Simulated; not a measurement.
Q: The mean radii <r> (bohr) of the occupied orbitals of an atom or ion are listed with their occupations. Method: Dirac Kohn-Sham, PBE, spin-unpolarised, spherical densities, finite nucleus; Fermi nuclear charge, rms radius of each element as measured or else 0.836 A^(1/3) + 0.57 fm; computed with a radial shooting solver on a logarithmic mesh with Libxc functionals.

| orbital | occ. | <r> |
|---|---|---|
| 1s1/2 | 2 | 0.01553 |
| 2s1/2 | 2 | 0.06382 |
| 2p1/2 | 2 | 0.05214 |
| 2p3/2 | 4 | 0.06096 |
| 3s1/2 | 2 | 0.1547 |

Name the element and its charge. Open shells, if any, fill j = l - 1/2 first.

A: Z = 84, polonium, charge +72: Po72+ in [Ne] 3s2. The 1s radius gives Z: for a bare nucleus <r> = (2 gamma + 1)/(2Z) with gamma = sqrt(1 - (Z/c)^2), 0.01536 bohr for Z = 84, and screening makes it slightly larger (0.01553 here). The occupations add up to 12, and the charge is Z minus that.

The run behind this took 0.05 s (wall time) on one thread (processor not recorded).
